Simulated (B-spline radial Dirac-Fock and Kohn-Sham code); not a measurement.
# Relativistic shifts of the levels of Cm²⁵⁺

System: curium as Cm²⁵⁺, configuration 1s2 2s2 2p6 3s2 3p6 3d10 4s2 4p6 4d10 4f14 5s2 5p6 5d3.

Both columns are ΔSCF binding energies of the configuration average from a B-spline atomic structure program: non-relativistic Hartree-Fock with a point nucleus, and Dirac-Fock with a finite nucleus and the Coulomb interaction alone, averaged over the two j levels with weights 2j+1.

```tsv
shell	Hartree-Fock (eV)	Dirac-Fock (eV)	shift (eV)	shift (%)
1s	111022.9	129747.7	+18724.79	+16.87
2s	20100.2	25313.9	+5213.62	+25.94
2p	19469.5	21276.7	+1807.17	+9.28
3s	5666.4	7022.5	+1356.08	+23.93
3p	5356.5	5881.2	+524.74	+9.80
3d	4783.8	4757.1	-26.73	-0.56
4s	1948.8	2330.6	+381.82	+19.59
4p	1802.0	1945.9	+143.99	+7.99
4d	1529.1	1521.1	-8.02	-0.52
4f	1151.4	1109.3	-42.05	-3.65
5s	862.2	975.4	+113.16	+13.12
5p	794.3	835.7	+41.43	+5.22
5d	683.5	681.1	-2.37	-0.35
```

Relativity binds 1s, 2s, 2p, 3s, 3p, 4s, 4p, 5s, 5p more strongly, among those listed most of all 2s in relative terms, and 3d, 4d, 4f, 5d more weakly, because the contracted s and p shells screen the nucleus better.

Values without a named source are computed, but for edge energies of neutral atoms, which are taken from tables.
